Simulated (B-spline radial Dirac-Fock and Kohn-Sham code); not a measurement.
**Binding energies of Ga³⁺**

System: the Ga³⁺ ion in the configuration 1s2 2s2 2p6 3s2 3p6 3d10, inside a Watson sphere of charge -3 and radius 3 Å (a model of the Madelung potential; inside it an electron's potential energy is raised by 14.4 eV); nuclear rms radius 3.9973 fm (A = 69).

Model: ΔSCF Dirac-Fock with Breit, self-energy and vacuum polarisation, finite nucleus, configuration average. Program: a radial B-spline solver. Correlation and solid-state effects are left out. Energies are counted from the vacuum level.

All terms are in eV, carry their sign (relaxation lowers the binding energy) and add up to the binding energy; ⟨r⟩ is the mean radius of the orbital in the initial state.

| subshell | −ε (Koopmans) | relaxation | Gaunt | retardation | QED | binding energy | ⟨r⟩ (bohr) |
| --- | --- | --- | --- | --- | --- | --- | --- |
| K | 10466.3 | -47.37 | -14.57 | 0.95 | -6.54 | 10398.7 | 0.049 |
| L1 | 1360.4 | -23.10 | -1.01 | 0.03 | -0.70 | 1335.6 | 0.217 |
| L2 | 1201.0 | -25.12 | -1.91 | 0.20 | 0.08 | 1174.3 | 0.188 |
| L3 | 1173.0 | -24.77 | -1.33 | 0.22 | 0.02 | 1147.2 | 0.192 |
| M1 | 197.8 | -5.14 | -0.11 | 0.00 | -0.11 | 192.4 | 0.651 |
| M2 | 144.7 | -4.90 | -0.21 | 0.02 | 0.01 | 139.6 | 0.672 |
| M3 | 140.8 | -4.72 | -0.12 | 0.03 | 0.00 | 136.0 | 0.682 |
| M4 | 50.96 | -4.15 | -0.01 | 0.00 | 0.01 | 46.80 | 0.774 |
| M5 | 50.43 | -4.08 | 0.02 | 0.00 | 0.00 | 46.37 | 0.779 |

For the deepest level, K (1s), the Breit terms make up -0.131 % of the binding energy, QED -0.063 % and orbital relaxation -0.456 %.

Values without a named source are computed, but for edge energies of neutral atoms, which are taken from tables.
